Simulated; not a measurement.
Geometry (Å), basis def2-TZVP:
```xyz
7

W      0.00516     0.00870     0.00976
H      1.29235     0.73680     1.04646
H     -1.26152     0.74231     1.06761
H      0.01030    -1.47253     1.04288
H      1.27207    -0.72461    -1.04801
H     -0.00021     1.48989    -1.02344
H     -1.28208    -0.71890    -1.02717
```

Output of a run of the program:

```
Functional definition: B3LYP
integrals: 0.02 GiB planned
657 factors; their error is unknown
mean field: 0.23 GiB planned
mean field evaluation 1: about -1914.9344 eV, gradient 3.0e1 eV
mean field evaluation 2: about -1816.6169 eV, gradient 1.4e2 eV
mean field evaluation 4: about -1920.2681 eV, gradient 3.4e-1 eV
mean field evaluation 8: about -1920.2760 eV, gradient 4.7e-2 eV
mean field evaluation 16: about -1920.2760 eV, gradient 5.3e-3 eV
mean field evaluation 32: about -1920.2769 eV, gradient 1.1e-6 eV
mean field evaluation 64: about -1920.2758 eV, gradient 3.2e-2 eV
mean field evaluation 96: about -1920.2768 eV, gradient 7.2e-3 eV
mean field evaluation 128: about -1920.2731 eV, gradient 8.5e-2 eV
mean field -1920.27691682 eV, -70.5688750826 hartree, gradient 2.5e-6 eV, S^2 0.753292; 12 other end points of the search recorded, 0 dependent functions left out
the calculation of the forces begins
reference -1920.27720204 eV, -70.5688855643 hartree; 11, 10 occupied and 65, 66 virtual orbitals, 657 factors
relax step   1: F+E_penalty+E_count = -1920.46016871 eV  Δ(F+E_penalty+E_count) = +0.000e0 eV  max|allowed force component| = 2.522e-1 eV/Å  Δτ_max = 0.0000 Å  (688 SCF iters, accepted)
these checks for a lower state are left out or cut short: starts, cluster_reference, orbital_swaps, neighbouring_geometries, increment
integrals: 0.02 GiB planned
657 factors; their error is unknown
mean field: 0.23 GiB planned
mean field evaluation 160: about -1919.9121 eV, gradient 2.4e1 eV
mean field -1920.23045464 eV, -70.5671676289 hartree, gradient 4.6e-6 eV, S^2 0.753260; 1 other end points of the search recorded, 0 dependent functions left out
the calculation of the forces begins
reference -1920.23073964 eV, -70.5671781028 hartree; 11, 10 occupied and 65, 66 virtual orbitals, 657 factors
relax step   2: F+E_penalty+E_count = -1920.41330866 eV  Δ(F+E_penalty+E_count) = +4.686e-2 eV  max|allowed force component| = 4.020e-1 eV/Å  Δτ_max = 0.1742 Å  (79 SCF iters, rejected (line search))
these checks for a lower state are left out or cut short: starts, cluster_reference, orbital_swaps, neighbouring_geometries, increment
integrals: 0.02 GiB planned
657 factors; their error is unknown
mean field: 0.23 GiB planned
mean field -1920.31182902 eV, -70.5701580825 hartree, gradient 2.0e-7 eV, S^2 0.753221; 1 other end points of the search recorded, 0 dependent functions left out
the calculation of the forces begins
reference -1920.31211533 eV, -70.5701686042 hartree; 11, 10 occupied and 65, 66 virtual orbitals, 657 factors
relax step   3: F+E_penalty+E_count = -1920.49485954 eV  Δ(F+E_penalty+E_count) = -3.469e-2 eV  max|allowed force component| = 6.503e-2 eV/Å  Δτ_max = 0.0656 Å  (135 SCF iters, accepted)
these checks for a lower state are left out or cut short: starts, cluster_reference, orbital_swaps, neighbouring_geometries, increment
integrals: 0.02 GiB planned
657 factors; their error is unknown
mean field: 0.23 GiB planned
mean field evaluation 192: about -1920.3238 eV, gradient 3.7e-5 eV
mean field -1920.32378331 eV, -70.5705973944 hartree, gradient 3.1e-7 eV, S^2 0.753948; 0 other end points of the search recorded, 0 dependent functions left out
the calculation of the forces begins
reference -1920.32406945 eV, -70.5706079100 hartree; 11, 10 occupied and 65, 66 virtual orbitals, 657 factors
relax step   4: F+E_penalty+E_count = -1920.50678699 eV  Δ(F+E_penalty+E_count) = -1.193e-2 eV  max|allowed force component| = 3.535e-1 eV/Å  Δτ_max = 0.0294 Å  (110 SCF iters, accepted)
these checks for a lower state are left out or cut short: starts, cluster_reference, orbital_swaps, neighbouring_geometries, increment
integrals: 0.02 GiB planned
657 factors; their error is unknown
mean field: 0.23 GiB planned
mean field -1920.58124992 eV, -70.5800591179 hartree, gradient 9.4e-6 eV, S^2 0.763203; 0 other end points of the search recorded, 0 dependent functions left out
the calculation of the forces begins
reference -1920.58153529 eV, -70.5800696051 hartree; 11, 10 occupied and 65, 66 virtual orbitals, 657 factors
[...]
657 factors; their error is unknown
mean field: 0.23 GiB planned
mean field -1922.57410470 eV, -70.6532951802 hartree, gradient 8.3e-6 eV, S^2 0.755924; 0 other end points of the search recorded, 0 dependent functions left out
the calculation of the forces begins
reference -1922.57437387 eV, -70.6533050719 hartree; 11, 10 occupied and 65, 66 virtual orbitals, 657 factors
relax step  10: F+E_penalty+E_count = -1922.75789612 eV  Δ(F+E_penalty+E_count) = -7.644e-2 eV  max|allowed force component| = 3.132e-1 eV/Å  Δτ_max = 0.1929 Å  (41 SCF iters, accepted)
these checks for a lower state are left out or cut short: starts, cluster_reference, orbital_swaps, neighbouring_geometries, increment
integrals: 0.02 GiB planned
657 factors; their error is unknown
mean field: 0.23 GiB planned
mean field evaluation 256: about -1922.6674 eV, gradient 5.0e-2 eV
mean field -1922.66917307 eV, -70.6567888785 hartree, gradient 2.6e-5 eV, S^2 0.755159; 0 other end points of the search recorded, 0 dependent functions left out
the calculation of the forces begins
reference -1922.66944282 eV, -70.6567987913 hartree; 11, 10 occupied and 65, 66 virtual orbitals, 657 factors
relax step  11: F+E_penalty+E_count = -1922.85253250 eV  Δ(F+E_penalty+E_count) = -9.464e-2 eV  max|allowed force component| = 4.746e-1 eV/Å  Δτ_max = 0.1961 Å  (42 SCF iters, accepted)
these checks for a lower state are left out or cut short: starts, cluster_reference, orbital_swaps, neighbouring_geometries, increment
integrals: 0.02 GiB planned
657 factors; their error is unknown
mean field: 0.23 GiB planned
mean field -1922.73299480 eV, -70.6591342836 hartree, gradient 7.1e-6 eV, S^2 0.755148; 0 other end points of the search recorded, 0 dependent functions left out
the calculation of the forces begins
reference -1922.73326489 eV, -70.6591442091 hartree; 11, 10 occupied and 65, 66 virtual orbitals, 657 factors
relax step  12: F+E_penalty+E_count = -1922.91589971 eV  Δ(F+E_penalty+E_count) = -6.337e-2 eV  max|allowed force component| = 4.580e-1 eV/Å  Δτ_max = 0.1974 Å  (42 SCF iters, accepted)
these checks for a lower state are left out or cut short: starts, cluster_reference, orbital_swaps, neighbouring_geometries, increment
integrals: 0.02 GiB planned
657 factors; their error is unknown
mean field: 0.23 GiB planned
mean field -1922.77716038 eV, -70.6607573387 hartree, gradient 1.5e-5 eV, S^2 0.754943; 0 other end points of the search recorded, 0 dependent functions left out
the calculation of the forces begins
reference -1922.77742878 eV, -70.6607672021 hartree; 11, 10 occupied and 65, 66 virtual orbitals, 657 factors
relax step  13: F+E_penalty+E_count = -1922.96025810 eV  Δ(F+E_penalty+E_count) = -4.436e-2 eV  max|allowed force component| = 4.734e-1 eV/Å  Δτ_max = 0.1994 Å  (41 SCF iters, accepted)
these checks for a lower state are left out or cut short: starts, cluster_reference, orbital_swaps, neighbouring_geometries, increment
integrals: 0.02 GiB planned
657 factors; their error is unknown
mean field: 0.23 GiB planned
mean field -1922.78963821 eV, -70.6612158906 hartree, gradient 1.7e-5 eV, S^2 0.754996; 0 other end points of the search recorded, 0 dependent functions left out
the calculation of the forces begins
reference -1922.78990655 eV, -70.6612257519 hartree; 11, 10 occupied and 65, 66 virtual orbitals, 657 factors
relax step  14: F+E_penalty+E_count = -1922.97277512 eV  Δ(F+E_penalty+E_count) = -1.252e-2 eV  max|allowed force component| = 1.959e-1 eV/Å  Δτ_max = 0.0540 Å  (39 SCF iters, accepted)
these checks for a lower state are left out or cut short: starts, cluster_reference, orbital_swaps, neighbouring_geometries, increment
integrals: 0.02 GiB planned
657 factors; their error is unknown
mean field: 0.23 GiB planned
mean field evaluation 288: about -1922.7931 eV, gradient 5.1e-4 eV
mean field -1922.79307280 eV, -70.6613421093 hartree, gradient 2.3e-5 eV, S^2 0.754954; 0 other end points of the search recorded, 0 dependent functions left out
the calculation of the forces begins
reference -1922.79334149 eV, -70.6613519836 hartree; 11, 10 occupied and 65, 66 virtual orbitals, 657 factors
relax step  15: F+E_penalty+E_count = -1922.97627819 eV  Δ(F+E_penalty+E_count) = -3.503e-3 eV  max|allowed force component| = 7.614e-2 eV/Å  Δτ_max = 0.0437 Å  (41 SCF iters, accepted)
these checks for a lower state are left out or cut short: starts, cluster_reference, orbital_swaps, neighbouring_geometries, increment
integrals: 0.02 GiB planned
657 factors; their error is unknown
mean field: 0.23 GiB planned
mean field -1922.79404599 eV, -70.6613778736 hartree, gradient 7.9e-6 eV, S^2 0.754872; 0 other end points of the search recorded, 0 dependent functions left out
the calculation of the forces begins
reference -1922.79431428 eV, -70.6613877329 hartree; 11, 10 occupied and 65, 66 virtual orbitals, 657 factors
relax step  16: F+E_penalty+E_count = -1922.97727770 eV  Δ(F+E_penalty+E_count) = -9.995e-4 eV  max|allowed force component| = 4.035e-2 eV/Å  Δτ_max = 0.0221 Å  (42 SCF iters, accepted)
these checks for a lower state are left out or cut short: starts, cluster_reference, orbital_swaps, neighbouring_geometries, increment
integrals: 0.02 GiB planned
657 factors; their error is unknown
mean field: 0.23 GiB planned
mean field -1922.79494330 eV, -70.6614108491 hartree, gradient 5.9e-6 eV, S^2 0.754881; 0 other end points of the search recorded, 0 dependent functions left out
the calculation of the forces begins
reference -1922.79521149 eV, -70.6614207050 hartree; 11, 10 occupied and 65, 66 virtual orbitals, 657 factors
relax step  17: F+E_penalty+E_count = -1922.97817865 eV  Δ(F+E_penalty+E_count) = -9.009e-4 eV  max|allowed force component| = 3.332e-2 eV/Å  Δτ_max = 0.0211 Å  (41 SCF iters, accepted)
these checks for a lower state are left out or cut short: starts, cluster_reference, orbital_swaps, neighbouring_geometries, increment
integrals: 0.02 GiB planned
657 factors; their error is unknown
mean field: 0.23 GiB planned
mean field -1922.79529445 eV, -70.6614237537 hartree, gradient 5.8e-6 eV, S^2 0.754878; 0 other end points of the search recorded, 0 dependent functions left out
the calculation of the forces begins
reference -1922.79556257 eV, -70.6614336070 hartree; 11, 10 occupied and 65, 66 virtual orbitals, 657 factors
relax step  18: F+E_penalty+E_count = -1922.97853151 eV  Δ(F+E_penalty+E_count) = -3.529e-4 eV  max|allowed force component| = 1.795e-2 eV/Å  Δτ_max = 0.0231 Å  (42 SCF iters, accepted)
these checks for a lower state are left out or cut short: starts, cluster_reference, orbital_swaps, neighbouring_geometries, increment
integrals: 0.02 GiB planned
657 factors; their error is unknown
mean field: 0.23 GiB planned
mean field evaluation 320: about -1922.7952 eV, gradient 5.7e-6 eV
mean field -1922.79523571 eV, -70.6614215948 hartree, gradient 5.7e-6 eV, S^2 0.754907; 0 other end points of the search recorded, 0 dependent functions left out
the calculation of the forces begins
reference -1922.79550384 eV, -70.6614314485 hartree; 11, 10 occupied and 65, 66 virtual orbitals, 657 factors
relax step  19: F+E_penalty+E_count = -1922.97846386 eV  Δ(F+E_penalty+E_count) = +6.765e-5 eV  max|allowed force component| = 2.047e-2 eV/Å  Δτ_max = 0.0143 Å  (41 SCF iters, rejected (line search))
these checks for a lower state are left out or cut short: starts, cluster_reference, orbital_swaps, neighbouring_geometries, increment
integrals: 0.02 GiB planned
657 factors; their error is unknown
mean field: 0.23 GiB planned
mean field -1922.79540386 eV, -70.6614277742 hartree, gradient 2.0e-5 eV, S^2 0.754881; 0 other end points of the search recorded, 0 dependent functions left out
the calculation of the forces begins
reference -1922.79567193 eV, -70.6614376256 hartree; 11, 10 occupied and 65, 66 virtual orbitals, 657 factors
relax step  20: F+E_penalty+E_count = -1922.97863923 eV  Δ(F+E_penalty+E_count) = -1.077e-4 eV  max|allowed force component| = 1.691e-3 eV/Å  Δτ_max = 0.0071 Å  (40 SCF iters, accepted)
these checks for a lower state are left out or cut short: starts, cluster_reference, orbital_swaps, neighbouring_geometries, increment
integrals: 0.02 GiB planned
657 factors; their error is unknown
mean field: 0.23 GiB planned
mean field -1922.79540756 eV, -70.6614279105 hartree, gradient 8.8e-6 eV, S^2 0.754881; 0 other end points of the search recorded, 0 dependent functions left out
the calculation of the forces begins
reference -1922.79567562 eV, -70.6614377614 hartree; 11, 10 occupied and 65, 66 virtual orbitals, 657 factors
relax step  21: F+E_penalty+E_count = -1922.97864457 eV  Δ(F+E_penalty+E_count) = -5.336e-6 eV  max|allowed force component| = 5.428e-4 eV/Å  Δτ_max = 0.0036 Å  (32 SCF iters, accepted)
integrals: 0.02 GiB planned
657 factors; their error is unknown
mean field: 0.23 GiB planned
mean field evaluation 352: about -1922.7954 eV, gradient 5.9e-5 eV
mean field -1922.79540756 eV, -70.6614279105 hartree, gradient 7.8e-6 eV, S^2 0.754881; 3 other end points of the search recorded, 0 dependent functions left out
the calculation of the forces begins
reference -1922.79567562 eV, -70.6614377614 hartree; 11, 10 occupied and 65, 66 virtual orbitals, 657 factors
Total energy: -1922.97891262 eV, -70.6681715970 hartree
Atom 0 at     0.054554    -0.176377     0.036619 Å, force     0.000304     0.000543     0.000070 eV/Å
Atom 1 at     0.725391     1.367626     0.461464 Å, force     0.000151     0.000209     0.000335 eV/Å
Atom 2 at    -0.270059     0.274801     1.678526 Å, force     0.000194     0.000181    -0.000037 eV/Å
Atom 3 at    -0.830152    -1.576755     0.748300 Å, force     0.000106    -0.000144    -0.000276 eV/Å
Atom 4 at     1.684929    -0.351922    -0.577170 Å, force    -0.000393    -0.000208     0.000090 eV/Å
Atom 5 at     0.010824     0.919483    -1.309477 Å, force    -0.000209    -0.000470     0.000186 eV/Å
Atom 6 at    -1.339429    -0.395195    -0.970158 Å, force    -0.000153    -0.000111    -0.000368 eV/Å
Dipole moment:     0.100654    -0.208780     0.012193 e Å
```

### Question
Write an input that produces this run.

### Answer
This is not unique; one that fits is 
Input:
```yaml
crystal:
  periodic: [false, false, false]
  atoms:
    - {symbol: W, position_ang: [0.00515526, 0.00870343, 0.00976382]}
    - {symbol: H, position_ang: [1.29234682, 0.73679986, 1.04646366]}
    - {symbol: H, position_ang: [-1.26152150, 0.74231338, 1.06760890]}
    - {symbol: H, position_ang: [0.01030131, -1.47253358, 1.04288447]}
    - {symbol: H, position_ang: [1.27206698, -0.72461422, -1.04800555]}
    - {symbol: H, position_ang: [-0.00021228, 1.48989368, -1.02344233]}
    - {symbol: H, position_ang: [-1.28207917, -0.71890039, -1.02717074]}
basis:
  gaussian:
    orbitals: def2-TZVP
hamiltonian:
  xc: b3lyp
  dispersion: d3bj
total_charge: -1
magnetization: {spin_polarized: true, initial_magnetization: 1}
relax: {f_tol: 0.002, max_steps: 150}
```
